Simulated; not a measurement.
Results of a calculation; reference values are marked as such.
Sg II, 105 electrons, occupied as [Rn] 5f14 6d2 7s2 7p1 (not the ground configuration).

Level of theory: scalar-relativistic Kohn-Sham, r2SCAN, spin-polarised, spherical densities, finite nucleus; open shells are filled with parallel spins first (spin-orbit coupling, left out, can overturn this in heavy ions); meta-GGA in the generalised Kohn-Sham scheme; Fermi nuclear charge, rms radius 5.97 fm (estimated from 0.836 A^(1/3) + 0.57 fm) (a radial shooting solver on a logarithmic mesh with Libxc functionals).

Energy parts (eV):
| part | energy |
|---|---|
| total | -1100945.08 |
| kinetic | 1394892.12 |
| electron-nucleus | -2877142.69 |
| Hartree | 398001.78 |
| exchange-correlation | -16696.29 |

Orbitals (lengths in bohr, moments of r in powers of bohr):
orbital,occ.,eigenvalue (eV),<r>,<r^4>
1s up,1,-165883.4,0.01087,8.802e-08
1s down,1,-165883.4,0.01087,8.802e-08
2s up,1,-32933.74,0.04557,0.00001112
2s down,1,-32933.66,0.04557,0.00001112
2p up,3,-25669.20,0.04465,0.00001217
2p down,3,-25669.13,0.04465,0.00001217
3s up,1,-8709.815,0.1183,0.0003922
3s down,1,-8709.811,0.1183,0.0003922
3p up,3,-6749.005,0.1262,0.0005381
3p down,3,-6748.998,0.1262,0.0005381
3d up,5,-5411.089,0.1160,0.0004281
3d down,5,-5411.050,0.1160,0.0004281
4s up,1,-2421.679,0.2529,0.007422
4s down,1,-2421.631,0.2529,0.007422
4p up,3,-1784.109,0.2792,0.01133
4p down,3,-1784.075,0.2792,0.01133
4d up,5,-1271.835,0.2884,0.01386
4d down,5,-1271.786,0.2884,0.01386
4f up,7,-775.2142,0.2763,0.01326
4f down,7,-775.1651,0.2763,0.01326
5s up,1,-598.1277,0.5077,0.1153
5s down,1,-597.9689,0.5077,0.1153
5p up,3,-391.3490,0.5803,0.2017
5p down,3,-391.2302,0.5804,0.2018
5d up,5,-210.0809,0.6621,0.3674
5d down,5,-209.9867,0.6620,0.3667
5f up,7,-43.5122,0.8609,1.432
5f down,7,-43.2145,0.8560,1.376
6s up,1,-105.5390,1.084,2.454
6s down,1,-104.9527,1.079,2.398
6p up,3,-54.6371,1.362,6.453
6p down,3,-53.3349,1.351,6.240
6d up,2,-15.2688,2.068,42.09
6d down,0,-13.3038,2.061,42.09
7s up,1,-17.0298,2.721,101.2
7s down,1,-15.2139,2.745,104.9
7p up,1,-8.5398,3.695,349.1
7p down,0,-6.7528,3.589,303.1

The highest occupied level is 7p up at -8.540 eV. The configuration is held as typed, so some empty levels lie below it. The spin density at the nucleus is -36.46 e/bohr^3 (1s -0.70, 2s -4.47, 3s 3.34, 4s 5.54, 5s 1.77, 6s -87.42, 7s 45.48). The electron density at the nucleus is 2.34e+07 e/bohr^3 (large components only). Spin moment in Bohr magnetons: 3.

Time and hardware: the run behind this took 0.48 s of wall time on one thread (processor not recorded).
